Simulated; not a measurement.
All-electron atom: Pa XXXV in [Kr] 4d10 4f10 5d1 (not the ground configuration). Calculated with a radial shooting solver on a logarithmic mesh with Libxc functionals: Dirac Kohn-Sham, BLYP, spin-unpolarised, spherical densities, finite nucleus; open shells fill j = l - 1/2 first; Fermi nuclear charge, rms radius 5.6995 fm.

Normalised radial functions P(r) = r R(r) (large component), r in bohr:

```
   r/bohr * 4f5/2, o 5p1/2 (the largest magnitude, 1.83, reaches the edge; | marks zero, & curves that meet)
 0.001572                             *o
 0.002031                             *o
 0.002645                             *o
 0.003444                             *o
 0.004485                             * o
 0.005793                             *  o
 0.007543                             *  o
 0.009822                             *   o
  0.01269                             *    o
  0.01652                             *      o
  0.02151                             *      o
  0.02779                             *      o
  0.03618                             |*    o
  0.04712                             |*o
  0.06135                          o  | *
  0.07925                     o       |    *
   0.1032                   o         |        *
   0.1344                       o     |             *
   0.1736                             |   o                *
    0.226                             |             o           *
   0.2943                             |           o              *
   0.3802                           o |                      *
    0.495          o                  |              *
   0.6446      o                      |      *
   0.8394               o             | *
    1.084                        o    *
    1.412                            o*
    1.838                             &
```

4f5/2: eigenvalue -1412.4 eV, 0 radial nodes, <r> = 0.329 bohr, 90 % of the charge inside 0.500 bohr. 5p1/2 (empty): eigenvalue -1137.8 eV, 3 radial nodes at r = 0.0533, 0.157, 0.367 bohr, <r> = 0.606 bohr, 90 % of the charge inside 0.848 bohr.

Cost: the run behind this needed 0.18 s on one thread (processor not recorded).
